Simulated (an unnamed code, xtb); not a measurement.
One start, two levels: Ge2Cl4, start arrangement: two intended bridges, folded.

```xyz
6

Ge    -0.0926    -1.1090    -0.8368
Ge     0.7307     0.6361     1.0000
Cl    -0.7786    -2.5632    -2.3675
Cl     1.4167     2.0903     2.5307
Cl     0.2138     1.2302    -1.2646
Cl    -1.4899    -0.2846     0.9381
```
Charge 0, spin multiplicity 1.

With GFN2-xTB (xtb 6.7.1) the first stationary point (minimum) lies 44.1 kcal/mol below the start; the network of the start is kept, and the end is three-dimensional, 6 bonds (2 Cl with 1 neighbour, 2 Cl with 2 neighbours, 2 Ge with 3 neighbours), SMILES [Cl][Ge]1<-[Cl][Ge]([Cl])<-[Cl]1; point group C2v.

Q: What does B3LYP (VWN5)-D3(BJ)/def2-TZVP, restricted (unnamed code) give from the same start?

A: The same connectivity: the first stationary point (minimum) lies 44.4 kcal/mol below the start; the network of the start is kept, and the end is three-dimensional, 6 bonds (2 Cl with 1 neighbour, 2 Cl with 2 neighbours, 2 Ge with 3 neighbours), SMILES [Cl][Ge]1<-[Cl][Ge]([Cl])<-[Cl]1; point group C2v.
Distances (Å): Ge1–Cl3 2.201, Ge1–Cl5 2.489, Ge1–Cl6 2.489, Ge2–Cl4 2.201, Ge2–Cl5 2.489, Ge2–Cl6 2.489; angles (°): Cl3–Ge1–Cl5 96.7, Cl3–Ge1–Cl6 96.7, Cl5–Ge1–Cl6 86.3, Cl4–Ge2–Cl5 96.7, Cl4–Ge2–Cl6 96.7, Cl5–Ge2–Cl6 86.3, Ge1–Cl5–Ge2 93.4, Ge1–Cl6–Ge2 93.4.  Bonds are judged by distance (1.2 times the sum of covalent radii, 1.32 for bridging hydrogen, 1.5 where pieces are held stiffly; atoms across a flat four-ring of two O, N, S or halogen bridges, and doubly bridged s-block atoms, are not joined).
